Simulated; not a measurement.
The mean radii <r> (bohr) of the occupied orbitals of an atom or ion are listed with their occupations. Calculated with a radial shooting solver on a logarithmic mesh with Libxc functionals: scalar-relativistic Kohn-Sham, LDA (Slater exchange, Perdew-Wang correlation), spin-polarised, spherical densities, finite nucleus; Fermi nuclear charge, rms radius of each element as measured or else 0.836 A^(1/3) + 0.57 fm.

orbital  occ.       <r>
1s up       1  0.009989
1s down     1  0.009989
2s up       1   0.04193
2s down     1   0.04193
2p up       3   0.04206
2p down     3   0.04206
3s up       1    0.1094
3s down     1    0.1094
3p up       3    0.1187
3p down     3    0.1187
3d up       5    0.1095
3d down     5    0.1095
4s up       1    0.2333
4s down     1    0.2333
4p up       3    0.2613
4p down     3    0.2613
4d up       5    0.2698
4d down     5    0.2698
4f up       7    0.2563
4f down     7    0.2563
5s up       1    0.4607
5s down     1    0.4607
5p up       3    0.5322
5p down     3    0.5321
5d up       5    0.6003
5d down     5    0.6000
6s up       1    0.9243
6s down     1    0.9235
5f up       7    0.7111
5f down     7    0.7100
6p up       3     1.104
6p down     2     1.104

Name the element and its charge. Open shells, if any, are filled with parallel spins first.

Answer. Z = 111, roentgenium, charge +12: Rg12+ in [Hg] 5f14 6p5. The 1s radius gives Z: for a bare nucleus <r> = (2 gamma + 1)/(2Z) with gamma = sqrt(1 - (Z/c)^2), 0.009788 bohr for Z = 111, and screening makes it slightly larger (0.009989 here). The occupations add up to 99, and the charge is Z minus that.

Time and hardware: the calculation behind this took 0.49 s of wall time on one thread (processor not recorded).
